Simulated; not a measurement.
A set of 12 reactions (substitution), with CCSD(T)/CBS values in kJ/mol:

| reaction | ΔE |
| --- | --- |
| `C[O][Sn]([F])([O]C)[C](C)(C)C` + `[OH][Ge][F]` → `CC(C)(C)[O][Ge][F]` + `C[O][SnH]([F])[O]C` | 59.2 |
| `B[SiH](B)CF` + `N[SiH](O)F` → `N[SiH](F)OCF` + `B[SiH2]B` | 28.9 |
| `B[CH](C)[GeH3]` + `O[SiH2]CS` → `CSC[SiH2]O` + `B[CH2][GeH3]` | -4.0 |
| `[SiH3]SCC=S` + CH₃NH₂ → `CNCS[SiH3]` + `C=S` | 41.0 |
| `C[CH](C)[Ge][F]` + `[OH][Sn][F]` → `CC(C)[O][Sn][F]` + `[F][GeH]` | 58.5 |
| `FCC(F)F` + `[SiH3]CS` → `FCSC[SiH3]` + `FCF` | 13.6 |
| `C=COB(C)S` + `O=CO` → `C=COC=O` + `CB(O)S` | 11.6 |
| `NC(=O)CO` + CH₃NH₂ → `CNC(N)=O` + CH₃OH | -23.3 |
| `CO[CH]1[CH2][AlH]1` + `BN` → `BN[CH]1[CH2][AlH]1` + CH₃OH | -37.0 |
| `C=CC(=N)F` + `BO` → `BOC=C` + `N=CF` | 69.4 |
| `CCSC(C)C` + `C#CO` → `C#COCC` + `CC(C)S` | 21.4 |
| `C=CCOCF` + HBr → `FCBr` + `C=CCO` | 17.7 |

Computed with an electronic-structure code on PBE0-D4/def2-TZVP structures; ΔE is electronic, products minus reactants. CBS: MP2 limit from def2 TZ/QZ plus the TZ coupled-cluster correction, frozen cores. This one scheme is used for every species. DFT in def2-TZVPP. B3LYP here is the variant with VWN-RPA as its local correlation; programs differ in this. Elements past krypton have def2 core potentials. For Br, Ge, Sn outer-core shells are correlated without core-valence functions, which leaves a few kJ/mol of doubt a bond. Scalar relativity is left out up to krypton. One conformer a species, not always the lowest. Close contacts that the SMILES don't draw, and that count in the energies: H···Al 1.95 Å in `BN[CH]1[CH2][AlH]1`.

Question: Give the mean, mean absolute and largest difference (level minus CCSD(T)/CBS, kJ/mol) for: B3LYP-D4, ωB97X-V, B2PLYP, r2SCAN, PBE0, HF/def2-TZVPP, SCS-MP2/def2-TZVPP, CCSD/def2-TZVPP, CCSD(T)/def2-TZVPP, HF/def2-QZVPP, MP2/def2-QZVPP, SCS-MP2/def2-QZVPP, MP2/CBS(def2), CCSD/CBS(def2). (Estimate.)

Answer: Computed: 
```json
{"level": "B3LYP-D4", "mean": "-3.2", "mean absolute": "5.6", "largest": "-13.8"}
{"level": "ωB97X-V", "mean": "-3.3", "mean absolute": "5.8", "largest": "-13.9"}
{"level": "B2PLYP", "mean": "-2.4", "mean absolute": "4.5", "largest": "11.4"}
{"level": "r2SCAN", "mean": "-2.4", "mean absolute": "3.5", "largest": "-11.3"}
{"level": "PBE0", "mean": "-2.1", "mean absolute": "3.3", "largest": "-8.6"}
{"level": "HF/def2-TZVPP", "mean": "-6.1", "mean absolute": "14.6", "largest": "-30.6"}
{"level": "SCS-MP2/def2-TZVPP", "mean": "-0.8", "mean absolute": "1.9", "largest": "4.5"}
{"level": "CCSD/def2-TZVPP", "mean": "-1.2", "mean absolute": "4.3", "largest": "-7.0"}
{"level": "CCSD(T)/def2-TZVPP", "mean": "-1.0", "mean absolute": "3.0", "largest": "-6.4"}
{"level": "HF/def2-QZVPP", "mean": "-6.4", "mean absolute": "14.8", "largest": "-31.3"}
{"level": "MP2/def2-QZVPP", "mean": "1.9", "mean absolute": "3.6", "largest": "9.4"}
{"level": "SCS-MP2/def2-QZVPP", "mean": "-0.3", "mean absolute": "1.2", "largest": "3.3"}
{"level": "MP2/CBS(def2)", "mean": "2.4", "mean absolute": "4.8", "largest": "11.4"}
{"level": "CCSD/CBS(def2)", "mean": "-0.2", "mean absolute": "1.4", "largest": "3.1"}
```

The largest T1 diagnostic in the set is 0.018, for `[OH][Sn][F]` (customary mark 0.02).

CCSD(T)/CBS is a level of theory with its own doubt, and the functionals carry their triple-zeta basis error, so these figures describe this set and don't rank the functionals.

Wall-clock times of runs on species here (2 to 25 atoms): PBE0-D4/def2-TZVPP single point (46 runs), 0.45 to 10 s each on 2 to 6 threads, plus one NVIDIA H100 GPU for 5 of the runs; B3LYP-D4/def2-TZVPP single point (46 runs), 0.55 to 13 s each on 2 to 6 threads, plus one NVIDIA H100 GPU for 5 of the runs; PBE0-D4/def2-TZVP relaxation (46 runs), 2.4 to 76 s each on 2 to 6 threads, plus one NVIDIA H100 GPU for 5 of the runs; MP2/def2-QZVPP single point (34 runs), 3.6 to 39 s each on 2 to 6 threads, plus one NVIDIA H100 GPU for 5 of the runs; CCSD(T)/def2-QZVPP single point (12 runs), 6.5 s to 8 min each on 2 to 4 threads, plus one NVIDIA H100 GPU for one of the runs; PBE0-D4/def2-TZVP vibrational analysis (31 runs), 3.5 s to 4 min each on 2 to 4 threads, plus one NVIDIA H100 GPU for one of the runs. They ran on various AMD EPYC, Arm Neoverse and Intel Xeon processors (where recorded). Some hosts and some GPUs were shared with other jobs. The program was a development build.
